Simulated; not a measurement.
Reactions of `Cl[SiH]1CO[SiH2]1`.

Calculated with an electronic-structure code (gas phase, PBE0-D4/def2-TZVP geometries, no zero-point term in ΔE). CBS: MP2 limit from def2 TZ/QZ plus the TZ coupled-cluster correction, frozen cores. This one scheme is used for every species, atoms too. Open shells (•) are unrestricted, without spin–orbit coupling. Spin–orbit coupling would lower the free atoms: a little for C, Cl, O, Si.

Q: Order these by ΔE at CCSD(T)/CBS, lowest first. (Best estimate.)
A. `Cl[SiH]1CO[SiH2]1` + CH₄ → `C[SiH]1CO[SiH2]1` + HCl
B. `Cl[SiH]1CO[SiH2]1` + H₂ → `C1O[SiH2][SiH2]1` + HCl
C. `Cl[SiH]1CO[SiH2]1` → C• + Cl• + 5 H• + O• + 2 Si•
D. `Cl[SiH]1CO[SiH2]1` + SiH₄ → `[SiH3][SiH]1CO[SiH2]1` + HCl

A: B (+76.6 kJ/mol), D (+87.1 kJ/mol), A (+102.1 kJ/mol), C (+3470.9 kJ/mol).

Largest T1 diagnostic: 0.014, for `[SiH3][SiH]1CO[SiH2]1`.

Wall-clock times of runs on species here: PBE0-D4/def2-TZVP relaxation (8 runs), 0.15 to 47 s each. They ran on 2 to 4 threads of Arm Neoverse V1 or Arm Neoverse V2 (where recorded). Some shared hosts; development build.
